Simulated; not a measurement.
Starting geometry of a relaxation: TiC, multiplicity 5.

```xyz
2

Ti    -0.0125    -0.0005    -1.1776
C      0.0125     0.0005     1.1776
```
Charge 0, spin multiplicity 5.

Does this structure survive relaxation with PBE/def2-TZVP, unrestricted, and what comes out?

After 7 energy evaluations the energy has fallen by 22.7 kcal/mol and the intended bonds are there. The end point (C∞v): minimum.

Final geometry:
```xyz
2

Ti    -0.0097    -0.0004    -0.9136
C      0.0097     0.0004     0.9136
```

At this level the state lies 17.0 kcal/mol above the end found at multiplicity 1, a broken-symmetry solution (<S²> = 0.42) rather than a pure singlet; the triplet is not compared here, so this is not a gap to an established ground state. At the quintet's end point <S²> = 6.01. Bonds are judged by distance (1.2 times the sum of covalent radii, 1.32 for bridging hydrogen, 1.5 where pieces are held stiffly; atoms across a flat four-ring of two O, N, S or halogen bridges, and doubly bridged s-block atoms, are not joined).
